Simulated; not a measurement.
Values are calculated unless marked as measured or tabulated.
All-electron atom: In3+ in [Ar] 3d10 4s2 4p5.75 4d10 4f0.25 (fractional occupations, a model configuration).

Code: a radial shooting solver on a logarithmic mesh with Libxc functionals. Model: Dirac Kohn-Sham, Wu-Cohen GGA, spin-unpolarised, spherical densities, point nucleus; open shells fill j = l - 1/2 first.

Energy parts (eV):
| part | energy |
|---|---|
| total | -159993.253 |
| kinetic | 168119.157 |
| electron-nucleus | -386797.675 |
| Hartree | 62992.113 |
| exchange-correlation | -4306.848 |

Orbitals (lengths in bohr, moments of r in powers of bohr):
| orbital | occ. | eigenvalue (eV) | <r^2> | small-component weight |
|---|---|---|---|---|
| 1s1/2 | 2 | -27766.96 | 0.001195 | 3.23e-02 |
| 2s1/2 | 2 | -4184.513 | 0.01942 | 6.82e-03 |
| 2p1/2 | 2 | -3905.357 | 0.01445 | 6.84e-03 |
| 2p3/2 | 4 | -3694.428 | 0.01577 | 6.54e-03 |
| 3s1/2 | 2 | -820.7856 | 0.1390 | 1.95e-03 |
| 3p1/2 | 2 | -708.0317 | 0.1340 | 1.90e-03 |
| 3p3/2 | 4 | -669.9375 | 0.1427 | 1.82e-03 |
| 3d3/2 | 4 | -470.1876 | 0.1236 | 1.70e-03 |
| 3d5/2 | 6 | -462.3828 | 0.1262 | 1.68e-03 |
| 4s1/2 | 2 | -152.2195 | 0.8109 | 5.19e-04 |
| 4p1/2 | 2 | -115.2899 | 0.9211 | 4.60e-04 |
| 4p3/2 | 3.75 | -108.5658 | 0.9831 | 4.35e-04 |
| 4d3/2 | 4 | -51.0825 | 1.508 | 2.96e-04 |
| 4d5/2 | 6 | -50.1731 | 1.544 | 2.90e-04 |
| 4f5/2 | 0.25 | -10.3364 | 21.67 | 1.84e-05 |
| 4f7/2 | 0 | -10.3342 | 21.69 | 1.83e-05 |

The highest occupied level is 4f5/2 at -10.336 eV. The density falls to 0.001 e/bohr^3 at r = 3.10 bohr. Summed over all electrons, <r^2> = 30.37 bohr^2, which gives a Langevin (diamagnetic) susceptibility term of -24 x 10^-6 cm^3/mol.

Cost: the run behind this took 0.24 s (wall time) on one thread (processor not recorded).
